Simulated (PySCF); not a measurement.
**A fit for the $^{29}$Si shielding**

GIAO PBE0/pcSseg-1 on PBE0-D3(BJ)/def2-SVP geometries (PySCF 2.14, gas phase, non-relativistic):

```tsv
SMILES	IAO charge (e) of Si	σ(Si) (ppm)
C=CC[SiH2][GeH2][GeH3]	0.494	407.0
[GeH3][GeH2][SiH2]C1CC1	0.497	401.9
Cl[SiH2][GeH2][GeH3]	0.525	361.5
ClC(Cl)(Cl)[SiH2][GeH2][GeH3]	0.492	365.0
CB(C)[SiH2][GeH2][GeH3]	0.282	452.4
```

**Question.** Fit σ(Si) as a line in the IAO charge of Si. How well does it hold?

**Answer.** σ = 544.7 − 321.2 x, with x in e; correlation -0.86, rms deviation 16.8 ppm, largest 21.6 ppm at `ClC(Cl)(Cl)[SiH2][GeH2][GeH3]`. A charge says how many electrons sit at the atom, not how easily they circulate, so such a line holds only within like compounds.

**Question.** A further member, `FC(F)(F)C(F)(F)[SiH2][GeH2][GeH3]`, has x = 0.440. What does the line predict, and what does the calculation give?

**Answer.** The line gives 403.4 ppm; the calculation 404.0 ppm, a difference of 0.6 ppm, within the usual scatter of the fit.

Spin–orbit effects of the fourth-row atoms are absent.

Cost: 6 timed runs behind this (PBE0/pcSseg-1 NMR shielding; inputs of 11 to 19 atoms) took 40 s to 1.7 min of wall time each (median 83 s), on one thread of various Arm Neoverse processors. The hosts were shared with other jobs, which can slow a run.
